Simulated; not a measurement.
The same group exchange along the group B, Al, Ga, In.

Program: an electronic-structure code. Geometries: PBE0-D4/def2-TZVP. ΔE: electronic, gas phase. CCSD(T)/CBS is the MP2 limit (def2-TZVPP, def2-QZVPP) plus CCSD(T) − MP2 in def2-TZVPP, frozen cores. This one scheme is used for every species. Functionals use def2-TZVPP. def2 core potentials past Kr. For Br, Ga, I, In outer-core shells are correlated without core-valence functions, which leaves a few kJ/mol of doubt a bond. Scalar relativity is left out up to krypton. One conformer a species, not always the lowest.

| reaction | PBE-D4 (eV) | B2PLYP (eV) | ωB97M-V (eV) | CCSD(T)/CBS(def2) (eV) |
| --- | --- | --- | --- | --- |
| `CBCF` + `BrCI` → `FCC(Br)I` + `BC` | 0.39 | 0.36 | 0.35 | 0.29 |
| `[CH3][AlH][CH2]F` + `BrCI` → `FCC(Br)I` + `[CH3][AlH2]` | 0.08 | 0.07 | 0.05 | 0.01 |
| `[CH3][GaH][CH2]F` + `BrCI` → `FCC(Br)I` + `[CH3][GaH2]` | 0.04 | 0.05 | 0.00 | 0.01 |
| `[CH3][InH][CH2]F` + `BrCI` → `FCC(Br)I` + `[CH3][InH2]` | -0.07 | -0.06 | -0.12 | -0.11 |

Largest T1 diagnostic: 0.013, for `[CH3][InH2]`.

Wall-clock times of runs on species here: CCSD(T)/def2-QZVPP single point (2 runs), 6.5 s to 6.2 min each. They ran on 2 threads (processor not recorded), plus one NVIDIA H100 GPU for one of the runs. Some shared GPUs; development build.
